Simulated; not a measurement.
```yaml
crystal:
  periodic: [false, false, false]
  atoms:
    - {symbol: Ge, position_ang: [1.939338, 0.176962, 0.025707]}
    - {symbol: Ge, position_ang: [-1.286425, 0.491353, 0.973200]}
    - {symbol: Ge, position_ang: [0.348159, 2.060695, -0.008713]}
    - {symbol: Ge, position_ang: [0.401732, -1.737891, 0.623697]}
    - {symbol: Ge, position_ang: [-0.285635, -0.178079, -1.194037]}
    - {symbol: H, position_ang: [3.106919, 0.034532, -0.964829]}
    - {symbol: H, position_ang: [-0.993848, -0.493975, -2.503228]}
    - {symbol: H, position_ang: [-2.783217, 0.243031, 1.150402]}
    - {symbol: H, position_ang: [-0.447022, -0.596618, 1.897791]}
basis:
  gaussian: {orbitals: def2-TZVP, initial_orbitals: start.molden}
total_charge: 1
magnetization: {spin_polarized: true, initial_magnetization: 1}
hamiltonian: {xc: {name: CAM-B3LYP}, dispersion: d4}
scf: {omitted_lower_state_checks: [starts]}
output: {forces: true, orbitals: {seedname: orbitals}}
```

The file start.molden holds the orbitals of an earlier run on this structure, at another level or in another basis.

```sh
$ dft run in.yaml --threads 4 --pin off --events-out ev --progress --plain --max-ram 4787MiB
```

Does this run fit into the memory that it is given?

No. It has 264 basis functions, and the program plans for 6 GiB where 5 GiB are given.

Run time: the CAM-B3LYP-D4/def2-TZVP single point behind this (9 atoms in its input) lasted 2.8 s of wall time on 4 threads of Arm Neoverse V1. The host was shared with other jobs. The program was a development build.
